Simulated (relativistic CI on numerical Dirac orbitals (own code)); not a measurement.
Computed by Dirac-Coulomb-Breit CI, KLI orbitals optimised for each configuration, a model potential for QED, unscaled Slater integrals (own radial code, finite nucleus).

The strongest absorption lines from the ground level of an ion, among the configurations computed and to levels below about 2150 eV (vacuum wavelength in nm, gf): 0.95863 (0.00087), 0.96916 (0.0043), 1.3418 (0.8), 1.3442 (1.4), 1.3722 (0.014), 1.3925 (0.58), 1.4449 (0.19), 1.4600 (0.0019).

Which ion is it?
A. Rf LXXXII
B. Rf LXXXIV
C. Rg LXXXIX
D. Th LXVIII

A. Rf LXXXII has 23 electrons and the ground level 3s²3p⁶3d⁵ ²D5/2; the strongest line goes to 3s²3p⁵3d⁶ ²D°5/2. The pattern of lines fixes the number of electrons, and along that sequence the line energies rise steadily with the charge (about as its square where n changes within one kind of shell, about linearly where n is kept but much faster in heavy ions where fine structure, which grows about as Z⁴, sets the gap, and irregularly where shells cross), which fixes Z. Configurations outside the model, such as inner-shell arrays, can give stronger lines. At this charge energies of transitions that change n are usually good to better than 1 %, and those within a shell (Δn = 0) to a few per cent.

LS names give the leading component of a level, which can be under half, so a name can repeat, a term be missing and a line seem to break the LS rules.

Time and hardware: the calculation behind this needed 1.1 s of wall time on one thread (processor not recorded).
